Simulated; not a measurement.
The numbers below are computed, except where a source is named.
All-electron atom: the radium ion Ra82+ in [He] 2s2 2p2 (the NIST ground configuration).

Level of theory: Dirac Kohn-Sham, PBE, spin-unpolarised, spherical densities, finite nucleus; open shells are shared between the two j in proportion to 2j + 1; Fermi nuclear charge, rms radius 5.7211 fm (a radial shooting solver on a logarithmic mesh with Libxc functionals).

Energy parts (eV):
total: -347180.40
kinetic: 447183.21
electron-nucleus: -803391.51
Hartree: 12148.78
exchange-correlation: -3120.88

Orbitals (lengths in bohr, moments of r in powers of bohr):
| orbital | occ. | eigenvalue (eV) | <1/r> |
|---|---|---|---|
| 1s1/2 | 2 | -114254.2 | 113.6 |
| 2s1/2 | 2 | -28147.44 | 29.44 |
| 2p1/2 | 0.666667 | -27770.43 | 29.33 |
| 2p3/2 | 1.33333 | -24436.01 | 22.43 |

The highest occupied level is 2p3/2 at -24436 eV. The electron density at the nucleus is 4.245e+06 e/bohr^3. For comparison, the ionisation energy in NIST's Atomic Spectra Database is 27830 eV (theoretical). In exact Kohn-Sham theory the highest level is minus the ionisation energy, but local and semilocal functionals leave it too shallow, through self-interaction and a potential that decays too fast; potentials with the right tail come closer. The density falls to 0.001 e/bohr^3 at r = 0.25 bohr.

Beside tabulated values, note that spin-unpolarised runs miss the spin-polarisation part of the exchange energy of open shells.

Run time: the run behind this took 0.03 s (wall time) on one thread of Arm Neoverse V2. The host was shared with other jobs, which can slow a run.
